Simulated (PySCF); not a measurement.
**NMR parameters of Sn(vinyl)2(NHMe)2**

Sn(vinyl)2(NHMe)2, C6H14N2Sn, point group C2.

Cartesian coordinates in Å; atom numbers follow the order of the lines, from 1:
```xyz
23

Sn    0.389   -0.014    0.304
C     0.141   -0.099    2.417
C    -0.211   -1.244    3.009
H     0.300    0.799    3.025
H    -0.375   -2.161    2.430
H    -0.348   -1.319    4.095
C     2.361   -0.009   -0.497
C     2.899    1.123   -0.962
H     2.941   -0.940   -0.535
H     2.348    2.071   -0.936
H     3.911    1.155   -1.384
N    -0.415    1.753   -0.338
C    -0.739    1.958   -1.731
H    -1.125    2.134    0.282
H    -0.834    3.034   -1.966
H     0.077    1.577   -2.367
H    -1.671    1.466   -2.079
N    -0.532   -1.710   -0.375
C    -1.969   -1.843   -0.321
H    -0.144   -2.070   -1.243
H    -2.277   -2.901   -0.411
H    -2.342   -1.496    0.657
H    -2.527   -1.276   -1.095
```

GIAO calculations in PySCF 2.14 on the PBE0-D3(BJ)/def2-SVP structure: isolated species, scalar relativity only through the core potential, equivalent atoms averaged; basis pcSseg-1 (def2-TZVP on Sn).

(1) Give the isotropic shieldings (ppm) with B3LYP, PBE0.

(2) And the chemical shifts, against references computed in the same way?

(3) Which part of the shielding of N12/N18 depends on the functional?

## Answers

(1) 
```csv
atoms,environment,B3LYP,PBE0
N12/N18,"nitrogen bonded to C, Sn, H",237.3,245.6
C3/C8,"carbon bonded to C, 2 H",33.8,37.9
C2/C7,"carbon bonded to C, Sn, H",36.8,43.3
C13/C19,"carbon bonded to N, 3 H",143.6,149.8
H5/H6/H10/H11,hydrogen on a carbon bonded to C,24.93,24.67
H4/H9,"hydrogen on a carbon bonded to C, Sn",25.23,25.02
H15/H16/H17/H21/H22/H23,hydrogen on a carbon bonded to N,28.50,28.44
H14/H20,"hydrogen on a nitrogen bonded to C, Sn",31.47,31.41
HOMO–LUMO gap (eV),–,5.03,5.46
```

(2) 
| atoms | nucleus, reference | B3LYP | PBE0 |
| --- | --- | --- | --- |
| N12/N18 | 15N, NH3 | 26.2 | 20.0 |
| C3/C8 | 13C, TMS | 145.4 | 146.5 |
| C2/C7 | 13C, TMS | 142.5 | 141.1 |
| C13/C19 | 13C, TMS | 35.6 | 34.6 |
| H5/H6/H10/H11 | 1H, TMS | 6.46 | 6.60 |
| H4/H9 | 1H, TMS | 6.15 | 6.25 |
| H15/H16/H17/H21/H22/H23 | 1H, TMS | 2.88 | 2.83 |
| H14/H20 | 1H, TMS | -0.09 | -0.15 |

(3) Diamagnetic: B3LYP 326, PBE0 326 ppm; paramagnetic: B3LYP -89, PBE0 -80 ppm. The diamagnetic part, set mainly by inner electrons, hardly moves; the paramagnetic part goes with low-lying magnetically allowed excitations and carries the spread.

Sn is described by an effective core potential, so it has no shielding of its own here; spin–orbit effects on the atoms bonded to it, which can be large, are absent, and the values of these neighbours are rough. Experimental scales use liquid or dissolved standards, which lie at an offset from isolated NH3 (liquid NH3: subtract about 20 ppm).

Wall-clock times with 23 atoms in the input: B3LYP/pcSseg-1 Sn:def2-TZVP NMR shielding, 74 s; PBE0/pcSseg-1 Sn:def2-TZVP NMR shielding, 93 s. They ran on one thread of Arm Neoverse V1. This isn't a like-for-like benchmark. The hosts were shared with other jobs.
